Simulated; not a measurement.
Gas-phase electronic energies from the program, PBE0-D4/def2-TZVP geometries. CCSD(T)/CBS is the MP2 limit (def2-TZVPP, def2-QZVPP) plus CCSD(T) − MP2 in def2-TZVPP, frozen cores. One conformer a species, not always the lowest.

Consider the formal exchange of groups at a B–O bond: `F[B]([AlH2])[O][AlH2]` + `CC=N` → `C[B](F)[AlH2]` + `N=C[O][AlH2]`.

```json
{"species": "`F[B]([AlH2])[O][AlH2]`", "CCSD(T)/CBS(def2) energy (Eh)": "-686.31458"}
{"species": "`CC=N`", "CCSD(T)/CBS(def2) energy (Eh)": "-133.79309"}
{"species": "`C[B](F)[AlH2]`", "CCSD(T)/CBS(def2) energy (Eh)": "-407.68475"}
{"species": "`N=C[O][AlH2]`", "CCSD(T)/CBS(def2) energy (Eh)": "-412.36340"}
```

(1) Work out ΔE.

Largest T1 diagnostic among the species: 0.015.

Answers

(1) ΔE = (-407.68475) + (-412.36340) − (-686.31458) − (-133.79309) = 0.05952 Eh = +156.3 kJ/mol.

In def2-TZVPP, CCSD(T) changes the Hartree–Fock value by −5.9 kJ/mol (the triples alone add −1.8 kJ/mol) and MP2 changes it by −3.7 kJ/mol. From r2SCAN to r2SCAN0 (25 % exact exchange), in def2-TZVPP and without D4, ΔE moves by +4.0 kJ/mol.

Wall-clock times of runs on species here (8 to 9 atoms): PBE0-D4/def2-TZVPP single point (4 runs), 1.1 to 4.7 s each; PBE0-D4/def2-TZVP vibrational analysis (4 runs), 29 s to 3 min each. They ran on 2 threads of Arm Neoverse V1 or Arm Neoverse V2 (where recorded). Some hosts were shared with other jobs. The program was a development build.
